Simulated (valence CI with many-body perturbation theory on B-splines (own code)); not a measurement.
# Which ion has this spectrum?

A relativistic CI+MBPT calculation for an atom or ion with 41 electrons gives these levels (cm⁻¹):

| J | Parity | E | g |
| --- | --- | --- | --- |
| 5/2 | even | 0 | 1.22 |
| 5/2 | even | 842911 | 1.31 |
| 7/2 | even | 899995 | 1.17 |
| 3/2 | even | 910090 | 1.10 |
| 11/2 | even | 911101 | 1.09 |
| 9/2 | even | 938524 | 1.12 |
| 5/2 | even | 959405 | 1.12 |
| 7/2 | even | 978931 | 1.05 |
| 1/2 | even | 985763 | 1.68 |
| 3/2 | even | 1078964 | 0.81 |
| 5/2 | even | 1735300 | 1.35 |
| 7/2 | even | 1783775 | 1.21 |
| 11/2 | even | 1789499 | 1.09 |
| 9/2 | even | 1797652 | 1.14 |

The energies are calculated, and their last digits are not significant.

(1) Which is it?
A. No61+
B. Sg65+
C. Bh66+
D. Db64+

Results:

(1) D. Db64+, ground level (4d3/2^4 4d5/2) J=5/2.

The run behind this took 3.6 min (wall time) on one thread of Intel Xeon at 2.3 GHz. The host was shared, so the time is rough.
